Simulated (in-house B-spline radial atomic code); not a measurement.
Ionisation energies along the 40-electron series, configuration [Kr] 4d4, as differences of self-consistent energies. NIST's values go from ground level to ground level; the uncertainty of those that are theory runs from under 0.1 % in few-electron ions to several per cent in heavy many-electron ones. Computed with a B-spline radial code for spherical atoms: non-relativistic Hartree-Fock, average of the configuration, point nuclei.

This level leaves out relativity, spin-orbit splitting included, which matters for heavy ions.

| ion | configuration after | ionisation energy (eV) | IE/(q+1)² (eV) | -ε less Coulomb ΔSCF (eV) | tabulated value (eV) | computed minus tabulated (eV) |
| --- | --- | --- | --- | --- | --- | --- |
| Th50+ | [Kr] 4d3 | 2821.2 | 1.0847 | 1.1424 | 2864 | -43 |
| Pa51+ | [Kr] 4d3 | ? | ? | ? | ? | ? |
| U52+ | [Kr] 4d3 | 3024.1 | 1.0766 | 1.1472 | 3073 | -49 |
| Np53+ | [Kr] 4d3 | ? | ? | ? | ? | ? |
| Pu54+ | [Kr] 4d3 | 3233.9 | 1.0691 | 1.1518 | 3290 | -56 |
| Am55+ | [Kr] 4d3 | 3341.3 | 1.0655 | 1.154 | 3402 | -61 |
| Cm56+ | [Kr] 4d3 | 3450.4 | 1.062 | 1.1562 | 3515 | -65 |

Problem. Fill in the row of Pa51+.

Solution. ionisation energy (eV): 2921.8; IE/(q+1)² (eV): 1.0806; -ε less Coulomb ΔSCF (eV): 1.1448; tabulated value (eV): 2968; computed minus tabulated (eV): -46.

Problem. Fill in the row of Np53+.

Solution. ionisation energy (eV): 3128.2; IE/(q+1)² (eV): 1.0728; -ε less Coulomb ΔSCF (eV): 1.1495; tabulated value (eV): 3181; computed minus tabulated (eV): -53.

Time and hardware: 14 timed runs behind this took 0.04 to 0.07 s of wall time each (median 0.07 s), on one thread (processor not recorded).
